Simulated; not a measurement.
The numbers below are computed, except where a source is named.
Species: Cm29+. Configuration: [Kr] 4d10 4f14 5s2 5p5. Level of theory: scalar-relativistic Kohn-Sham, PBEsol, spin-polarised, spherical densities, finite nucleus; open shells are filled with parallel spins first (spin-orbit coupling, left out, can overturn this in heavy ions); Fermi nuclear charge, rms radius 5.8153 fm (a radial shooting solver on a logarithmic mesh with Libxc functionals).

Normalised radial functions P(r) = r R(r), r in bohr:

```
   r/bohr * 5d up (the largest magnitude, 1.47, reaches the edge; | marks zero)
 0.001499                             *
 0.001952                             *
 0.002541                             *
 0.003309                             *
 0.004309                             *
  0.00561                             *
 0.007306                             *
 0.009513                             *
  0.01239                             |*
  0.01613                             |*
    0.021                             | *
  0.02735                             |  *
  0.03561                             |    *
  0.04637                             |       *
  0.06038                             |         *
  0.07862                             |           *
   0.1024                             |         *
   0.1333                             |  *
   0.1736                      *      |
    0.226              *              |
   0.2943               *             |
   0.3832                            *|
    0.499                             |                 *
   0.6498                             |                          *
   0.8461                             |                     *
    1.102                             |         *
    1.435                             | *
    1.868                             *
```

5d up (empty): eigenvalue -801.05 eV, 2 radial nodes at r = 0.146, 0.387 bohr, <r> = 0.680 bohr, 90 % of the charge inside 0.960 bohr.

The run behind this took 0.27 s (wall time) on one thread (processor not recorded).
